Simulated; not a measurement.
Calculated with an electronic-structure code (gas phase, PBE0-D4/def2-TZVP geometries, no zero-point term in ΔE). CCSD(T)/CBS is the MP2 limit (def2-TZVPP, def2-QZVPP) plus CCSD(T) − MP2 in def2-TZVPP, frozen cores. This one scheme is used for every species. DFT in def2-TZVPP. B3LYP here is the variant with VWN-RPA as its local correlation; programs differ in this. Elements past krypton have def2 core potentials. For Sn outer-core shells are correlated without core-valence functions, which leaves a few kJ/mol of doubt a bond. Each species was taken in one conformer, which may not be the lowest.

Consider the formal exchange of groups at the Si–Cl bond: `Cl[SiH2][SnH3]` + `FCCCl` → `FC[SiH2][SnH3]` + `ClCCl`.

`Cl[SiH2][SnH3]`:

Z-matrix (Å, degrees):
```
Si
Sn 1 2.563
Cl 1 2.065 2 109.3
H 1 1.484 2 111.7 3 -118.9
H 1 1.484 2 111.7 3 118.9
H 2 1.708 1 110.2 3 179.5
H 2 1.705 1 110.0 3 -60.6
H 2 1.705 1 110.0 3 59.6
```

`FCCCl`:

Z-matrix (Å, degrees):
```
C
C 1 1.509
F 1 1.381 2 108.5
H 1 1.093 2 110.9 3 -119.1
H 1 1.093 2 110.9 3 119.1
Cl 2 1.776 1 109.1 3 179.9
H 2 1.089 1 111.1 3 61.0
H 2 1.089 1 111.1 3 -61.2
```

`FC[SiH2][SnH3]`:

```xyz
11

F    -1.617    1.578   -0.023
C    -1.675    0.304   -0.580
Si    0.079   -0.346   -0.916
Sn    1.511   -0.080    1.191
H    -2.266    0.363   -1.500
H    -2.206   -0.350    0.119
H     0.682    0.395   -2.057
H    -0.045   -1.781   -1.299
H     0.681   -0.710    2.545
H     1.873    1.559    1.491
H     2.983   -0.932    1.030
```

`ClCCl`:

Cartesian coordinates in Å:
```
Cl 0.231 1.530 0.671
C -0.109 -0.021 -0.093
Cl 1.013 -1.288 0.398
H -1.111 -0.327 0.192
H -0.025 0.106 -1.168
```

```
             level  ΔE (kcal/mol)  difference from CCSD(T)/CBS
            PBE-D4           34.9                         -3.4
         r2SCAN-D4           37.8                         -0.5
          B3LYP-D4           36.8                         -1.5
           ωB97X-V           37.8                         -0.5
            B2PLYP           38.0                         -0.3
               PBE           35.1                         -3.2
            r2SCAN           37.8                         -0.5
             B3LYP           37.1                         -1.2
    MP2/def2-TZVPP           39.2                          0.9
SCS-MP2/def2-TZVPP           38.8                          0.5
   CCSD/def2-TZVPP           38.8                          0.5
CCSD(T)/def2-TZVPP           38.1                         -0.2
    MP2/def2-QZVPP           39.3                          1.0
SCS-MP2/def2-QZVPP           39.0                          0.7
     MP2/CBS(def2)           39.4                          1.1
    CCSD/CBS(def2)           39.0                          0.7
       CCSD(T)/CBS           38.3                            0
```

Largest T1 diagnostic among the species: 0.013.

From PBE to PBE0 (25 % exact exchange), in def2-TZVPP and without D4, ΔE moves by +2.3 kcal/mol. In def2-TZVPP, CCSD(T) changes the Hartree–Fock value by −4.3 kcal/mol (the triples alone add −0.7 kcal/mol) and MP2 changes it by −3.2 kcal/mol.

CCSD(T)/CBS has its own doubt, a few kJ/mol and more with outer-core shells, so smaller differences from it don't rank the levels.

Wall times of runs on species here (5 to 11 atoms): PBE-D4/def2-TZVPP single point (4 runs), 1.3 to 3.2 s each on 2 to 4 threads; B3LYP-D4/def2-TZVPP single point (4 runs), 2 to 6.5 s each on 2 to 4 threads; wB97X-V/def2-TZVPP single point (4 runs), 3.7 to 11 s each on 2 to 4 threads; CCSD(T)/def2-QZVPP single point (2 runs), 8 to 24 s each on 2 to 4 threads, plus one NVIDIA H100 GPU for one of the runs; PBE0-D4/def2-TZVP relaxation (4 runs), 8.5 to 34 s each on 2 to 4 threads; PBE0-D4/def2-TZVP vibrational analysis (2 runs), 12 s to 2.3 min each on 2 to 4 threads. They ran on various AMD EPYC and Arm Neoverse processors. The hosts and some GPUs were shared with other jobs. The program was a development build.
